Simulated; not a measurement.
The numbers below are computed, except where a source is named.
The mean radii <r> (bohr) of the occupied orbitals of an atom or ion are listed with their occupations. Level of theory: Dirac Kohn-Sham, LB94 model potential, spin-unpolarised, spherical densities, finite nucleus; Fermi nuclear charge, rms radius of each element as measured or else 0.836 A^(1/3) + 0.57 fm (a radial shooting solver on a logarithmic mesh with Libxc functionals).

orbital  occ.      <r>
1s1/2       2  0.01527
2s1/2       2  0.06333
2p1/2       2  0.05169
2p3/2       4  0.06093
3s1/2       2   0.1621
3p1/2       2   0.1524
3p3/2       4   0.1681
3d3/2       4   0.1450
3d5/2       6   0.1497

Name the element and its charge. Open shells, if any, fill j = l - 1/2 first.

Answer. Z = 85, astatine, charge +57: At57+ in [Ar] 3d10. The 1s radius gives Z: for a bare nucleus <r> = (2 gamma + 1)/(2Z) with gamma = sqrt(1 - (Z/c)^2), 0.01511 bohr for Z = 85, and screening makes it slightly larger (0.01527 here). The occupations add up to 28, and the charge is Z minus that.

The run behind this needed 0.12 s of wall time on one thread (processor not recorded).
